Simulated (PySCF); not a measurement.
Coordinates in bohr (charge -1 multiplicity 1):
```
At    0.0000    0.0000   -0.2223
N     3.2122    0.0000    1.6574
N    -3.2122    0.0000    1.6574
```

Computed with PBE0 in PySCF with At def2-TZVPD with ECP60, N def2-TZVPD; scalar-relativistic core potentials, no spin–orbit coupling; density-fitted integrals.

This geometry of [AtN2]- is a stationary point at this level.

(1) What is the point group?

(2) Is it a minimum?

(3) List the harmonic modes with their infrared intensities.

(4) Give the atomic charges and bond orders.

(5) Give the ideal-gas entropy at 298.15 K and 1 bar by parts.

Results:

(1) C2v.

(2) Yes: all harmonic wavenumbers are real.

(3) 
| symmetry | ω (cm⁻¹) | IR (km/mol) | type |
| --- | --- | --- | --- |
| a1 | 233 | 31.2 | bend |
| a1 | 710 | 0.3 | stretch |
| b2 | 714 | 118 | stretch |

(4) 
```
atom  Mulliken  Löwdin  polar tensor  Mayer order to At1
 At1      0.31    0.86          0.37                   –
N2,3     -0.65   -0.93         -0.69                1.83
```
Other Mayer orders above 0.3: N–N 0.66.

(5) translation 177.1, rotation 93.7, vibration 10.2, spin 0.0; total 281.0 J/(mol K).

This need not be the most stable arrangement of these atoms. The lowest empty level of this anion is unbound, so it and the gap depend on the basis. No spin–orbit coupling is included, which matters more the heavier the element.

The PySCF run behind this (3 atoms in its input) needed 20 s of wall time on 4 threads (processor not recorded).
